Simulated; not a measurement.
`C=CCO[SiH3]` + `C[SiH2][AlH][OH]` → `C[SiH2][AlH][O][SiH3]` + `C=CCO`  (ligand exchange at the Si–O bond)

Calculated with an electronic-structure code (gas phase, PBE0-D4/def2-TZVP geometries, no zero-point term in ΔE). CBS: MP2 limit from def2 TZ/QZ plus the TZ coupled-cluster correction, frozen cores. DFT in def2-TZVPP. B3LYP here is the variant with VWN-RPA as its local correlation; programs differ in this. Each species was taken in one conformer, which may not be the lowest.

```json
{"level": "PBE-D4", "ΔE (kcal/mol)": "-5.6", "difference from CCSD(T)/CBS": "0.4"}
{"level": "r2SCAN-D4", "ΔE (kcal/mol)": "-6.1", "difference from CCSD(T)/CBS": "-0.1"}
{"level": "PBE0-D4", "ΔE (kcal/mol)": "-6.2", "difference from CCSD(T)/CBS": "-0.2"}
{"level": "B3LYP-D4", "ΔE (kcal/mol)": "-6.1", "difference from CCSD(T)/CBS": "-0.1"}
{"level": "ωB97X-V", "ΔE (kcal/mol)": "-5.9", "difference from CCSD(T)/CBS": "0.1"}
{"level": "ωB97M-V", "ΔE (kcal/mol)": "-5.8", "difference from CCSD(T)/CBS": "0.2"}
{"level": "B2PLYP", "ΔE (kcal/mol)": "-5.8", "difference from CCSD(T)/CBS": "0.2"}
{"level": "PBE", "ΔE (kcal/mol)": "-5.3", "difference from CCSD(T)/CBS": "0.7"}
{"level": "r2SCAN", "ΔE (kcal/mol)": "-6.0", "difference from CCSD(T)/CBS": "0.0"}
{"level": "PBE0", "ΔE (kcal/mol)": "-6.0", "difference from CCSD(T)/CBS": "0.0"}
{"level": "B3LYP", "ΔE (kcal/mol)": "-5.8", "difference from CCSD(T)/CBS": "0.2"}
{"level": "HF/def2-TZVPP", "ΔE (kcal/mol)": "-7.4", "difference from CCSD(T)/CBS": "-1.4"}
{"level": "MP2/def2-TZVPP", "ΔE (kcal/mol)": "-5.8", "difference from CCSD(T)/CBS": "0.2"}
{"level": "SCS-MP2/def2-TZVPP", "ΔE (kcal/mol)": "-6.0", "difference from CCSD(T)/CBS": "0.0"}
{"level": "CCSD/def2-TZVPP", "ΔE (kcal/mol)": "-6.3", "difference from CCSD(T)/CBS": "-0.3"}
{"level": "CCSD(T)/def2-TZVPP", "ΔE (kcal/mol)": "-6.1", "difference from CCSD(T)/CBS": "-0.1"}
{"level": "HF/def2-QZVPP", "ΔE (kcal/mol)": "-7.5", "difference from CCSD(T)/CBS": "-1.5"}
{"level": "MP2/def2-QZVPP", "ΔE (kcal/mol)": "-5.7", "difference from CCSD(T)/CBS": "0.3"}
{"level": "SCS-MP2/def2-QZVPP", "ΔE (kcal/mol)": "-6.0", "difference from CCSD(T)/CBS": "0.0"}
{"level": "HF/CBS(def2)", "ΔE (kcal/mol)": "-7.5", "difference from CCSD(T)/CBS": "-1.5"}
{"level": "MP2/CBS(def2)", "ΔE (kcal/mol)": "-5.7", "difference from CCSD(T)/CBS": "0.3"}
{"level": "CCSD/CBS(def2)", "ΔE (kcal/mol)": "-6.2", "difference from CCSD(T)/CBS": "-0.2"}
{"level": "CCSD(T)/CBS", "ΔE (kcal/mol)": "-6.0", "difference from CCSD(T)/CBS": "0"}
```

Largest T1 diagnostic among the species: 0.012.

In def2-TZVPP, CCSD(T) changes the Hartree–Fock value by +1.3 kcal/mol (the triples alone add +0.2 kcal/mol) and MP2 changes it by +1.6 kcal/mol.

CCSD(T)/CBS has its own doubt, a few kJ/mol and more with outer-core shells, so smaller differences from it don't rank the levels.

Wall-clock times of runs on species here (10 to 14 atoms): PBE-D4/def2-TZVPP single point (4 runs), 1.4 to 3 s each; r2SCAN-D4/def2-TZVPP single point (4 runs), 2.6 to 5.5 s each; wB97X-V/def2-TZVPP single point (4 runs), 4.1 to 9.5 s each; wB97M-V/def2-TZVPP single point (4 runs), 6 to 13 s each; PBE0-D4/def2-TZVP relaxation (4 runs), 12 s to 2.2 min each; CCSD(T)/def2-TZVPP single point (4 runs), 45 s to 7.1 min each. They ran on 2 to 4 threads of Arm Neoverse V1 or Intel Xeon Platinum 8488C (where recorded). Some hosts were shared with other jobs. The program was a development build.
